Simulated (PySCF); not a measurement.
Lowest triplet excitation (TDA) (eV) of eight silicon and germanium compounds: TDA-PBE beside TDA-ωB97X, computed with PySCF for isolated molecules in the bases named; differences from unrounded values. The eight are the first of their class met in an unordered collection, after screening for sound electronic states; none was chosen by its value. Each molecule has one DFT geometry for both levels.

```csv
molecule,basis,TDA-ωB97X,TDA-PBE,difference
"C2H5FSi2, SMILES C#C[Si@@H](F)[SiH3]",def2-SVPD,4.88,4.59,-0.29
"C₂H₉FOSi₂, SMILES C[SiH2]CO[SiH2]F",def2-SVPD,7.63,6.33,-1.30
"C₄H₈OSi, SMILES C[SiH]1CC(=O)C1",def2-SVPD,3.90,3.55,-0.35
"C₂H₈BClSi, SMILES CB(C)[SiH2]Cl",def2-SVPD,4.09,3.49,-0.59
"ethenyl silylformate (C3H6O2Si), SMILES C=COC(=O)[SiH3]",def2-SVPD,4.33,3.84,-0.48
"Si(Cl)(Me)2(NH2) (C2H8ClNSi), SMILES C[Si](C)(N)Cl",def2-SVPD,7.00,5.76,-1.24
"C₂H₇ClOSi₂, SMILES C=C([SiH3])[Si@H](O)Cl",def2-SVPD,4.15,4.12,-0.04
"C₃H₁₃NSi₂, SMILES CCC(N)([SiH3])[SiH3]",def2-SVPD,5.99,4.68,-1.31
```

TDA-PBE lies below TDA-ωB97X in 8 and above it in 0 of the eight; the mean signed difference is -0.70 and the largest -1.31 eV.
